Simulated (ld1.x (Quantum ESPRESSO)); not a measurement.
# Pseudopotential generation for thulium: ultrasoft, PBEsol, scalar-relativistic.

ld1.x (Quantum ESPRESSO) 7.5 input, shortened:

```
&input
   title='Tm', zed=69., rel=1, dft='PBESOL', iswitch=3,
   config='[Xe] 4f13 5d0 6s2 6p0'
 /
 &inputp
   pseudotype=3, tm=.true., lloc=-2, rcloc=2.20,
   nlcc=.true.,
   which_augfun='PSQ', rmatch_augfun=0.60
 /
8
5S  1  0   2.00   0.00  1.60  1.70  0.0
6S  2  0   2.00   0.00  1.60  1.70  0.0
5P  2  1   6.00   0.00  2.20  2.30  0.0
6P  3  1   0.00   0.00  2.20  2.30  0.0
5D  3  2   0.00   0.00  3.35  3.85  0.0
5D  3  2   0.00   0.75  3.35  3.85  0.0
4F  4  3  13.00   0.00  0.70  0.75  0.0
4F  4  3   0.00   4.90  0.70  0.75  0.0
 &test
   configts(1)='4f13 5s2 5p6 5d0 6s2 6p0'
 /
```

All-electron outer shells of the reference configuration (PBEsol, scalar-relativistic, ld1.x):

```csv
shell,level (eV),outermost node (bohr),outermost maximum (bohr)
4p,-325.97,0.26,0.49
4d,-171.48,0.24,0.50
5s,-53.42,0.59,1.10
5p,-26.94,0.64,1.26
6s,-3.89,1.49,3.33
4f,-3.14,–,0.50
6p,-1.10,1.84,4.67
5d,-0.80,0.72,2.10
```

(1) Is a potential produced?

Results:

(1) No. ld1.x (Quantum ESPRESSO) 7.5 stopped with "find_q: too many iterations": no Bessel wave vectors were found that match the logarithmic derivative at the chosen radius.

Run time: the calculation behind this lasted 0.29 s of wall time on one thread (processor not recorded).
